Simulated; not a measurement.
Reactions of CH9BSi3, SMILES `[SiH3][SiH2]B1C[SiH2]1`.

Isolated molecules relaxed with PBE0-D4/def2-TZVP; ΔE leaves out vibrations. CCSD(T)/CBS adds triple-zeta CCSD(T) − MP2 to the extrapolated MP2 energy (def2 sets, frozen cores). This one scheme is used for every species, atoms too. For atomizations the MP2-based limit and the directly extrapolated one differ by several kJ/mol either way, and by 10 to 25 for some Ge, Se and Sn compounds, so smaller differences from it don't rank the levels. Open shells (•) are unrestricted, without spin–orbit coupling. Spin–orbit coupling would lower the free atoms: a little for B, C, Si. Bonds to Ge are less sure, by a few kJ/mol each and by 10 to 20 or more in all where they break to atoms, as the def2 sets lack core-valence functions. Scalar relativity is left out up to krypton. One conformer a species, not always the lowest.

Task: Order these by ΔE at CCSD(T)/CBS, lowest first. (Best estimate.)
A. `[SiH3][SiH2]B1C[SiH2]1` → B• + C• + 9 H• + 3 Si•
B. `[SiH3][SiH2]B1C[SiH2]1` + CH₃OH → `COB1C[SiH2]1` + `[SiH3][SiH3]`
C. `[SiH3][SiH2]B1C[SiH2]1` → `[SiH3]B1C[SiH]1[SiH3]`
D. `[SiH3][SiH2]B1C[SiH2]1` + `BCS` → `BCS[SiH2][SiH3]` + `B1C[SiH2]1`
E. `[SiH3][SiH2]B1C[SiH2]1` + CH₃NH₂ → `CN[SiH2][SiH3]` + `B1C[SiH2]1`
F. `[SiH3][SiH2]B1C[SiH2]1` + `CBN` → `CB(N)[SiH3]` + `[SiH3]B1C[SiH2]1`
G. `[SiH3][SiH2]B1C[SiH2]1` + `[OH][Ge][OH]` → `[OH][Ge][O][SiH3]` + `[SiH3]B1C[SiH2]1`
H. `[SiH3][SiH2]B1C[SiH2]1` + HCl → `ClB1C[SiH2]1` + `[SiH3][SiH3]`

Result: B (-1.24 eV), G (-1.02 eV), H (-0.74 eV), D (-0.51 eV), E (-0.29 eV), C (-0.05 eV), F (+0.27 eV), A (+46.03 eV).

Largest T1 diagnostic: 0.015, for `[SiH3]B1C[SiH]1[SiH3]`.

Wall times of runs on species here (2 to 14 atoms): PBE0-D4/def2-TZVP relaxation (17 runs), 0.65 to 80 s each; PBE0-D4/def2-TZVP vibrational analysis (15 runs), 1.5 s to 4.6 min each. They ran on 2 to 4 threads of various Arm Neoverse and Intel Xeon processors (where recorded). Some hosts were shared, and the program was a development build.
